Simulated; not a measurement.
Reaction (cleavage of the Si–Al bond): `[CH3][AlH][SiH2][SeH]` + HBr → `[SeH][SiH2]Br` + `[CH3][AlH2]`

Calculated with an electronic-structure code (gas phase, PBE0-D4/def2-TZVP geometries, no zero-point term in ΔE). CCSD(T)/CBS adds triple-zeta CCSD(T) − MP2 to the extrapolated MP2 energy (def2 sets, frozen cores). This one scheme is used for every species. DFT in def2-TZVPP. For Br, Se outer-core shells are correlated without core-valence functions, which leaves a few kJ/mol of doubt a bond. Scalar relativity is left out up to krypton. One conformer a species, not always the lowest.

CCSD(T)/CBS gives -85.4 kJ/mol.

Problem. Another level gave -84.8 kJ/mol. Which?
A. r2SCAN0-D4/def2-TZVPP
B. PBE-D4/def2-TZVPP
C. PBE0-D4/def2-TZVPP
D. BHLYP-D4/def2-TZVPP

Solution. A. r2SCAN0-D4 -84.8, PBE0-D4 -75.8, BHLYP-D4 -89.5, PBE-D4 -71.1 kJ/mol.

Largest T1 diagnostic among the species: 0.010.

Leaving LDA and LC-ωPBE aside and taking each functional with its dispersion term where it has one, the values, not all of them listed here, spread over 20.0 kJ/mol, from B97M-V to PBE-D4. From BLYP to BHLYP (50 % exact exchange), in def2-TZVPP and without D4, ΔE moves by −10.1 kJ/mol.

CCSD(T)/CBS has its own doubt, a few kJ/mol and more with outer-core shells, so smaller differences from it don't rank the levels.

Wall-clock times of runs on species here (2 to 11 atoms): PBE-D4/def2-TZVPP single point (4 runs), 0.55 to 3 s each; PBE0-D4/def2-TZVP vibrational analysis (4 runs), 3.5 s to 2.5 min each. They ran on 2 to 4 threads of AMD EPYC 7R13 or Arm Neoverse V1 (where recorded). Some hosts were shared, so the times are rough. The program was a development build.
